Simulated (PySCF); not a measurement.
C3H7Te, charge +1, singlet, at a GFN2-xTB geometry of the parent state (a state made from the parent by changing its charge) (core potentials on Te); B3LYP/def2-SV(P) in PySCF.

Here is a job for PySCF.
```python
from pyscf import gto, scf, dft

mol = gto.Mole()
mol.atom = '''
    C    -0.54726951   -2.22431895   -0.32990957
    C     0.30993647   -1.05550925   -0.77014277
    C     1.78522249   -1.34898327   -0.59090088
    Te   -0.26138041    0.77827485    0.27427746
    H    -0.38522490   -2.44076777    0.72425986
    H    -0.28838461   -3.11561118   -0.90206782
    H    -1.60396862   -2.01620318   -0.48132581
    H     0.11006761   -0.83577690   -1.81942273
    H     2.01166899   -1.54126340    0.45606238
    H     2.06418373   -2.23274127   -1.16530555
    H     2.39610245   -0.51505980   -0.92890881
'''
mol.basis = 'def2-sv(p)'
mol.ecp = {'Te': 'def2-sv(p)'}
mol.charge = 1
mol.verbose = 4
mol.build()

mf = dft.RKS(mol)
mf.xc = 'b3lyp'
mf.kernel()
mf.analyze()
```

Problem. Write the output that PySCF gives for this input, abridged.

Solution. 
```
PySCF version 2.14.0

[INPUT] verbose = 4
[INPUT] num. atoms = 11
[INPUT] num. electrons = 48
[INPUT] charge = 1
[INPUT] spin (= nelec alpha-beta = 2S) = 0
[INPUT] symmetry False subgroup None
[INPUT] Mole.unit = angstrom
[INPUT] Symbol           X                Y                Z      unit          X                Y                Z       unit  Magmom
[INPUT]  1 C     -0.547269510000  -2.224318950000  -0.329909570000 AA   -1.034189490225  -4.203353629180  -0.623438733173 Bohr   0.0
[INPUT]  2 C      0.309936470000  -1.055509250000  -0.770142770000 AA    0.585695044314  -1.994623404445  -1.455358912114 Bohr   0.0
[INPUT]  3 C      1.785222490000  -1.348983270000  -0.590900880000 AA    3.373581577514  -2.549208926920  -1.116640829964 Bohr   0.0
[INPUT]  4 Te    -0.261380410000   0.778274850000   0.274277460000 AA   -0.493937389227   1.470726316137   0.518309281541 Bohr   0.0
[INPUT]  5 H     -0.385224900000  -2.440767770000   0.724259860000 AA   -0.727969557363  -4.612382618965   1.368652778416 Bohr   0.0
[INPUT]  6 H     -0.288384610000  -3.115611180000  -0.902067820000 AA   -0.544967931440  -5.887651840833  -1.704661125583 Bohr   0.0
[INPUT]  7 H     -1.603968620000  -2.016203180000  -0.481325810000 AA   -3.031061404197  -3.810071821677  -0.909573957584 Bohr   0.0
[INPUT]  8 H      0.110067610000  -0.835776900000  -1.819422730000 AA    0.207997638085  -1.579389442238  -3.438210664508 Bohr   0.0
[INPUT]  9 H      2.011668990000  -1.541263400000   0.456062380000 AA    3.801503444380  -2.912565711816   0.861832993917 Bohr   0.0
[INPUT] 10 H      2.064183730000  -2.232741270000  -1.165305550000 AA    3.900741920483  -4.219269507314  -2.202108340936 Bohr   0.0
[INPUT] 11 H      2.396102450000  -0.515059800000  -0.928908810000 AA    4.527977396899  -0.973321959773  -1.755383245596 Bohr   0.0

nuclear repulsion = 187.040099632285
number of shells = 42
number of NR pGTOs = 161
number of NR cGTOs = 82
basis = def2-sv(p)
ecp = {'Te': 'def2-sv(p)'}

******** <class 'pyscf.dft.rks.RKS'> ********
method = RKS
initial guess = minao
damping factor = 0
level_shift factor = 0
DIIS = <class 'pyscf.scf.diis.CDIIS'>
diis_start_cycle = 1
diis_space = 8
diis_damp = 0
SCF conv_tol = 1e-09
SCF conv_tol_grad = None
SCF max_cycles = 50
direct_scf = True
direct_scf_tol = 1e-13
XC library pyscf.dft.libxc version 7.1.2
    S. Lehtola, C. Steigemann, M. J. T. Oliveira, and M. A. L. Marques,  SoftwareX 7, 1–5 (2018)
XC functionals = b3lyp
    P. J. Stephens, F. J. Devlin, C. F. Chabalowski, and M. J. Frisch,  J. Phys. Chem. 98, 11623 (1994)
radial grids:
    Treutler-Ahlrichs [JCP 102, 346 (1995); DOI:10.1063/1.469408] (M4) radial grids

becke partition: Becke, JCP 88, 2547 (1988); DOI:10.1063/1.454033
pruning grids: <function nwchem_prune>
grids dens level: 3
symmetrized grids: False
atomic radii adjust function: <function treutler_atomic_radii_adjust>
small_rho_cutoff = 0
Set gradient conv threshold to 3.16228e-05
Initial guess from minao.
tot grids = 132968
init E= -358.939352118222
  HOMO = -0.689129694227909  LUMO = -0.680530923185309  gap/eV = 0.23398
cycle= 1 E= -383.221259946796  delta_E= -24.3  |g|=    3  |ddm|= 8.61
  HOMO = -0.329699173708708  LUMO = -0.272691618971375  gap/eV = 1.55125
cycle= 2 E= -376.710040892568  delta_E= 6.51  |g|= 4.31  |ddm|= 18.1
  HOMO = -0.42805058049776  LUMO = -0.426511379633577  gap/eV = 0.04188
cycle= 3 E= -385.948909762632  delta_E= -9.24  |g|= 0.789  |ddm|= 16.9
  HOMO = -0.437258997061035  LUMO = -0.426613813460127  gap/eV = 0.28967
cycle= 4 E= -386.109387379379  delta_E= -0.16  |g|= 0.461  |ddm|= 1.53
  HOMO = -0.430559557124701  LUMO = -0.412684222713308  gap/eV = 0.48641
cycle= 5 E= -386.165499372427  delta_E= -0.0561  |g|= 0.114  |ddm|= 0.485
  HOMO = -0.449456668866382  LUMO = -0.430343973936489  gap/eV = 0.52008
cycle= 6 E= -386.169649887163  delta_E= -0.00415  |g|= 0.0373  |ddm|= 0.187
  HOMO = -0.452728395426529  LUMO = -0.432703262850655  gap/eV = 0.54491
cycle= 7 E= -386.170043049473  delta_E= -0.000393  |g|= 0.026  |ddm|= 0.0788
  HOMO = -0.452485538288661  LUMO = -0.432176135274627  gap/eV = 0.55265
cycle= 8 E= -386.170224520181  delta_E= -0.000181  |g|= 0.00322  |ddm|= 0.0269
  HOMO = -0.452183460836299  LUMO = -0.431883186950891  gap/eV = 0.55240
cycle= 9 E= -386.170228235615  delta_E= -3.72e-06  |g|= 0.000761  |ddm|= 0.00551
  HOMO = -0.452155241457742  LUMO = -0.431855648884378  gap/eV = 0.55238
cycle= 10 E= -386.170228526713  delta_E= -2.91e-07  |g|= 0.000262  |ddm|= 0.00163
  HOMO = -0.452148087829357  LUMO = -0.431846093280061  gap/eV = 0.55245
cycle= 11 E= -386.170228579341  delta_E= -5.26e-08  |g|= 4.77e-05  |ddm|= 0.000822
  HOMO = -0.452148547612026  LUMO = -0.431846605486841  gap/eV = 0.55244
cycle= 12 E= -386.170228581541  delta_E= -2.2e-09  |g|= 1.32e-05  |ddm|= 0.000181
  HOMO = -0.452147575977337  LUMO = -0.431845561390174  gap/eV = 0.55245
cycle= 13 E= -386.170228581666  delta_E= -1.26e-10  |g|= 3.14e-06  |ddm|= 4.48e-05
  HOMO = -0.452147395298653  LUMO = -0.431845397356037  gap/eV = 0.55245
Extra cycle  E= -386.170228581669  delta_E= -2.96e-12  |g|= 4.12e-06  |ddm|= 1.46e-05
converged SCF energy = -386.170228581669
**** SCF Summaries ****
Total Energy =                        -386.170228581669221
Nuclear Repulsion Energy =             187.040099632284750
One-electron Energy =                 -985.541332298734687
Two-electron Energy =                  412.331004084780659
Two-electron Coulomb Energy =          451.798245037929689
DFT Exchange-Correlation Energy =      -39.467240953149009
HOMO-LUMO gap [eV] =                     0.552445502993758
**** MO energy ****
MO #1   energy= -10.4241366429799  occ= 2
MO #2   energy= -10.360194131923   occ= 2
MO #3   energy= -10.3601798965868  occ= 2
MO #4   energy= -6.54633331362723  occ= 2
MO #5   energy= -4.69651498177166  occ= 2
MO #6   energy= -4.67299661081385  occ= 2
MO #7   energy= -4.65986837978679  occ= 2
MO #8   energy= -1.88992952034064  occ= 2
MO #9   energy= -1.88571567806501  occ= 2
MO #10  energy= -1.87451457696005  occ= 2
MO #11  energy= -1.85502622018419  occ= 2
MO #12  energy= -1.85426390076899  occ= 2
MO #13  energy= -0.996700743721574 occ= 2
MO #14  energy= -0.872975178094451 occ= 2
MO #15  energy= -0.862425424067476 occ= 2
MO #16  energy= -0.755983379418891 occ= 2
MO #17  energy= -0.653721980083398 occ= 2
MO #18  energy= -0.631216329326236 occ= 2
MO #19  energy= -0.60686691489334  occ= 2
MO #20  energy= -0.573059723199357 occ= 2
MO #21  energy= -0.542830370259679 occ= 2
MO #22  energy= -0.540574180741049 occ= 2
MO #23  energy= -0.508952286667588 occ= 2
MO #24  energy= -0.452147395298653 occ= 2
MO #25  energy= -0.431845397356037 occ= 0
MO #26  energy= -0.228602229961863 occ= 0
MO #27  energy= -0.102946871370664 occ= 0
MO #28  energy= -0.0599675457312651 occ= 0
MO #29  energy= -0.0557874976636339 occ= 0
MO #30  energy= -0.0431070737149   occ= 0
MO #31  energy= -0.0258909055833616 occ= 0
MO #32  energy= -0.0120147779229836 occ= 0

WARN: System has nonzero charge 1; the dipole moment is origin-dependent.
Location of origin: [0. 0. 0.]

Dipole moment(X, Y, Z, Debye):  0.23448, -0.78995, -0.55373
```
